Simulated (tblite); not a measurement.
Species: C5H6NOP.
SMILES with atom numbers: `[CH3:1][O:2][c:3]1[cH:4][cH:5][n:6][cH:7][p:8]1` (hydrogens: H9, H10, H11 on C1; H12 on C4; H13 on C5; H14 on C7)

Structure used (GFN2-xTB), in Å, numbered top down from 1:
```xyz
14
C5H6NOP angstrom
C      2.545    0.235    0.334
O      1.532   -0.710    0.094
C      0.267   -0.248   -0.001
C     -0.707   -1.215   -0.236
C     -2.050   -0.915   -0.359
N     -2.580    0.294   -0.275
C     -1.836    1.346   -0.058
P     -0.109    1.464    0.162
H      3.479   -0.322    0.377
H      2.379    0.758    1.282
H      2.591    0.976   -0.473
H     -0.374   -2.239   -0.322
H     -2.761   -1.711   -0.541
H     -2.378    2.286   -0.007
```

Level: GFN2-xTB in tblite, geometry and Hessian alike; calculated harmonic values, unscaled, isolated species. Against measured fundamentals such values can be off by several per cent, at times by over 20. One conformer, not necessarily the lowest.

Harmonic wavenumbers (cm⁻¹): 101.0, 151.2, 212.2, 218.1, 275.2, 359.3, 461.7, 488.4, 522.7, 613.2, 672.8, 794.8, 807.2, 848.5, 856.6, 904.7, 1034.4, 1077.9, 1118.5, 1131.7, 1189.4, 1232.1, 1243.9, 1316.7, 1370.7, 1401.3, 1452.8, 1461.2, 1488.0, 1529.2, 2921.4, 2937.4, 2996.8, 3032.6, 3054.4, 3083.0.

A = 3658, B = 1475, C = 1058 MHz; mass 127.019 u (most abundant isotopes); point group Cs, symmetry number 1.

Problem. What is the zero-point energy?

Solution. ½Σν̃ = 22180 cm⁻¹ = 63.42 kcal/mol.

Problem. What is S at 400 K and 1 bar for an ideal gas of classical rigid rotors and harmonic oscillators?

Solution. Translation 41.92, rotation 29.30, vibration 24.49: S = 95.7 cal/(mol K).

Problem. And Cp and H(400 K) − H(0)?

Solution. Cp = 37.49 cal/(mol K), of which vibrations give 29.54 (their classical limit is 36 R = 71.5); H(400 K) − H(0) = 8.79 kcal/mol without the zero-point energy, 5.61 from vibrations.

Problem. Which modes carry the vibrational entropy at 400 K?

Solution. 101.0 cm⁻¹: 4.01; 151.2 cm⁻¹: 3.22; 212.2 cm⁻¹: 2.57; 218.1 cm⁻¹: 2.52; 275.2 cm⁻¹: 2.09; 359.3 cm⁻¹: 1.61 cal/(mol K); the other 30 give 8.47 together.

Problem. What must be added to the electronic energy to get the Gibbs energy at 400 K and 1 bar?

Solution. ZPE + [H(400 K) − H(0)] − T·S = 63.42 + 8.79 − 38.28 = 33.93 kcal/mol.

Hindered rotation and anharmonicity are outside this model. Other conformers, if any are populated, would add a mixing term that is left out.

The run took 0.45 s on Arm Neoverse V1, one thread, no GPU (shared host). The figure is for the frequency step alone.
